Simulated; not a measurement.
The input:
Input:
```yaml
crystal:
  periodic: [false, false, false]
  atoms:
    - {symbol: F, position_ang: [-1.42154176, -1.23245128, -0.09967212]}
    - {symbol: B, position_ang: [-0.80422778, -0.04353446, -0.04293697]}
    - {symbol: F, position_ang: [-1.54844616, 1.07167991, -0.05889277]}
    - {symbol: B, position_ang: [0.80422778, 0.04353446, 0.04293697]}
    - {symbol: F, position_ang: [1.54844616, -1.07167991, 0.05889277]}
    - {symbol: F, position_ang: [1.42154176, 1.23245128, 0.09967212]}
basis:
  gaussian:
    orbitals: 6-311G__.json
hamiltonian:
  xc: hf
total_charge: 1
magnetization: {spin_polarized: false, initial_magnetization: 1}
```
The basis file holds 6-311G** in the JSON format of the Basis Set Exchange.

Task: Give the number of basis functions at the level HF/6-311G** run with an electronic-structure code.

Result: 108

Task: What total energy does HF/6-311G** give?

Result: -446.9653 Eh
